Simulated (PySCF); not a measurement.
Correlation energy of Sg⁹⁴⁺ (seaborgium, charge +94)

[Ne] 3s2, closed-shell 1S. All numbers are calculated (PySCF 2.14, no relativity, point nucleus, in an uncontracted even-tempered set (16 s from 41 bohr⁻², ratio 2.5; 10 p from 53 bohr⁻², ratio 2.5; 4 d from 190 bohr⁻², ratio 2.7; 4 f from 280 bohr⁻², ratio 2.7)). Frozen: 1s2; 10 electrons correlated; the 17 highest virtual orbitals of each spin left out.

```
  level  correlation energy (mhartree)
   CCSD                        -715.56
    (T)                          -1.76
CCSD(T)                        -717.32
```

Diagnostics: T1 = 0.00011, D1 = 0.0003, largest double amplitude 0.086.

Q: Is a single reference adequate?

A: Mostly. T1 lies below 0.03, but a double amplitude of this size points to a near-degeneracy that CCSD handles and MP2 describes poorly.

At this charge a non-relativistic calculation is a model, useful for the Z dependence of the correlation energy.
